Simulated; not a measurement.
(ring)Co(CO)2: PBE0-D4/def2-SVP single points on relaxed structures, gas phase. Binding counts from free atoms in the multiplicity of their measured ground term, without zero-point energy. Singlets are spin-restricted. Names give formal oxidation states. The structures are stationary points that may keep the symmetry of their start. Remarks come from the PBE and PBE0 runs and from stability tests at other levels; not every state was tested.

| species | atoms | state | geometry | HOMO (eV) | LUMO (eV) | gap (eV) | binding per atom (eV) | point group (within 0.1 Å) | remarks |
| --- | --- | --- | --- | --- | --- | --- | --- | --- | --- |
| CoCp(CO)2 (C7H5CoO2) | 15 | singlet | PBE-D4/def2-SVP | -6.05 | -0.95 | 5.11 | 5.19 | – | – |
| Co(C5H4Br)(CO)2 (C7H4BrCoO2) | 15 | singlet | r2SCAN-D4/def2-SVP | -6.24 | -1.14 | 5.09 | 5.10 | – | restricted SCF unstable in HF |

(1) Estimate the rows for Co(C5H4SeMe)(CO)2 (C8H7CoO2Se) (singlet, PBE-D4/def2-SVP geometry).

(1) 
```
                       species  atoms    state         geometry  HOMO (eV)  LUMO (eV)  gap (eV)  binding per atom (eV)  point group (within 0.1 Å)                        remarks
Co(C5H4SeMe)(CO)2 (C8H7CoO2Se)     19  singlet  PBE-D4/def2-SVP      -6.12      -1.06      5.06                   4.87                           –  restricted SCF unstable in HF
```

The gap (eV) runs from 5.06 (Co(C5H4SeMe)(CO)2) to 5.11 (CoCp(CO)2).

Time and hardware: 10 of the runs behind this (inputs of 15 to 19 atoms) needed 3.3 to 25 s of wall time each (median 11 s), on 2 to 4 threads of AMD EPYC 7R13 or Arm Neoverse V2, plus one NVIDIA H100 GPU for 5 of the runs. The hosts and some GPUs were shared, and the program was a development build.
